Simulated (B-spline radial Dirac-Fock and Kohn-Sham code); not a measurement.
## Form factor and incoherent scattering function of Pr³¹⁺

System: Pr³¹⁺ in the configuration [Ar] 3d10.

Calculated with an atomic code on a B-spline grid, using Dirac-Fock orbitals of the configuration average with a finite nucleus. f₀ is the Fourier transform of the spherical electron density, S the Waller-Hartree incoherent function, and s = sin θ/λ. The electron scattering factor follows from the Mott-Bethe formula f_e = 0.023934 Å⁻¹·(Z − f₀)/s².

```
s (Å⁻¹)      f₀       S  f_e (Å)
      0  28.000   0.000        –
   0.08  27.934   0.055  116.177
    0.1  27.897   0.086   74.442
   0.12  27.852   0.123   51.771
   0.14  27.799   0.168   38.101
   0.18  27.668   0.276   23.145
   0.22  27.506   0.410   15.574
   0.26  27.314   0.569   11.219
   0.32  26.970   0.852    7.486
    0.4  26.413   1.308    4.875
   0.48  25.754   1.843    3.454
   0.59  24.702   2.688    2.358
   0.73  23.170   3.899    1.609
   0.89  21.241   5.396    1.141
   1.09  18.724   7.314    0.811
   1.33  15.792   9.529    0.585
   1.63  12.582  12.004    0.418
   1.99   9.654  14.476    0.298
   2.43   7.369  16.859    0.209
   2.98   5.845  19.125    0.143
   3.64   4.862  21.155    0.098
   4.46   3.949  22.976    0.066
   5.45   2.988  24.445    0.045
```

f₀ starts at the number of electrons, 28, and has fallen to half at s ≈ 1.50 Å⁻¹. The sum of ⟨r²⟩ over the electrons is 1.401 bohr². For an ion f_e diverges as s goes to zero, because of the net charge.
